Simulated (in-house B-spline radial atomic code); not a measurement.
**Binding energies in the uranium ion U²⁺**

NIST's tabulated ground configuration is [Rn] 5f4; each binding energy is the energy of the ion with one electron taken from that subshell, relaxed, less that of the parent. Computed with a radial B-spline atomic code at the basis-set limit: Dirac-Hartree-Fock, average of configuration, Fermi nucleus of rms radius 5.8571 fm. Energies include first-order Breit, QED and recoil terms.

```tsv
subshell	X-ray name	binding energy (eV)	-ε (eV)	relaxation (eV)
1s	K	115607	116448.7	105.4
2s	L1	21779	21944.5	63.6
2p1/2	L2	20963.7	21134.7	69.4
2p3/2	L3	17181.8	17303.2	63.4
3s	M1	5571.8	5630.1	36.6
3p1/2	M2	5203.6	5262.6	38.1
3d3/2	M4	3744.6	3791.0	38.5
3d5/2	M5	3568.6	3611.4	37.4
4s	N1	1463.5	1486.2	17.5
4p1/2	N2	1297.1	1319.5	17.6
4p3/2	N3	1065.9	1084.1	15.8
4d3/2	N4	799.9	817.2	16.1
4d5/2	N5	757.4	773.6	15.6
5s	O1	342.1	350.8	7.4
5p1/2	O2	275.6	283.7	7.1
5p3/2	O3	221.9	228.5	6.2
5d3/2	O4	121.6	127.0	5.3
5d5/2	O5	113.6	118.6	5.0
6s	P1	65.7	67.55	1.61
6p1/2	P2	44.87	46.37	1.34
6p3/2	P3	35.95	36.93	0.93
5f	-	16.23	18.11	1.98
```

Relaxation = -ε minus the binding energy without Breit, QED and recoil terms.

Emission lines follow as differences of binding energies, with λ = 12398.42 eV·Å / E:

```
 line          holes  energy (eV)  wavelength (Å)
 K-L3     1s → 2p3/2      98425.5         0.12597
 K-L2     1s → 2p1/2      94643.6           0.131
L3-M5  2p3/2 → 3d5/2      13613.2         0.91076
L2-M4  2p1/2 → 3d3/2      17219.1         0.72004
L3-M1     2p3/2 → 3s      11610.0          1.0679
L2-N4  2p1/2 → 4d3/2      20163.8         0.61489
```

**Question.** What screening constant σ does Moseley's law, E = (3/4)·13.6057 eV·(Z - σ)², need for K-L3?

**Answer.** σ = -6.21.

Moseley's non-relativistic formula needs a falling, then negative, screening constant for heavy elements, because relativity binds the 1s electron more strongly than the formula allows.

**Question.** What does it cost to remove both a 3p1/2 and a 5p3/2 electron?

**Answer.** 5448.6 eV, which is 23.12 eV more than the two single binding energies together.

**Question.** What does it cost to remove both a 1s and a 4d3/2 electron?

**Answer.** 116460 eV, which is 51.74 eV more than the two single binding energies together.

**Question.** What does it cost to remove both a 4s and a 4d3/2 electron?

**Answer.** 2300.6 eV, which is 37.22 eV more than the two single binding energies together.

Timing: 38 timed runs behind this took 1 to 2.3 s of wall time each (median 1.3 s), on one thread (processor not recorded).
